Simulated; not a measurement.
CH$_{3}$AsFNO, SMILES `N=C(F)O[AsH2]`, relaxed with RKS PBE0-D4/def2-TZVP from a PBE-D4/def2-SVP geometry. The force threshold is 0.005 eV/Å; the program also tests the step.

Charge 0, multiplicity 1.

Start:

```xyz
8

N    -0.357   -1.278   -0.590
C     0.698   -0.719   -0.151
F     1.950   -1.190   -0.297
O     0.717    0.422    0.516
As   -1.041    1.022    0.887
H    -0.170   -2.166   -1.071
H    -0.453    2.407    1.257
H    -1.345    1.502   -0.550
```

Q: How much energy does the relaxation release, and in how many steps? (An estimate is asked.)

A: Computed: 4.96 kJ/mol, in 7 steps.

Q: Which bonds change most? (An estimate is asked.)

A: Computed: O4–As5 from 1.894 to 1.853 Å; As5–H7 from 1.549 to 1.529 Å; As5–H8 from 1.544 to 1.525 Å; N1–C2 from 1.272 to 1.254 Å.

Q: Give the relaxed structure. (Best estimate.)

A: The calculation gave: 
```xyz
8

N    -0.349   -1.279   -0.602
C     0.677   -0.714   -0.151
F     1.919   -1.175   -0.279
O     0.685    0.415    0.507
As   -1.020    1.031    0.890
H    -0.142   -2.151   -1.073
H    -0.427    2.396    1.239
H    -1.343    1.478   -0.531
```

Wall times of runs on this molecule (8 atoms): PBE0-D4/def2-SVP single point, 1 s; PBE0-D4/def2-TZVP relaxation, 24 s; PBE0-D4/def2-TZVP vibrational analysis, 89 s. They ran on 4 threads of AMD EPYC 7B13. The hosts were shared with other jobs. The program was a development build.
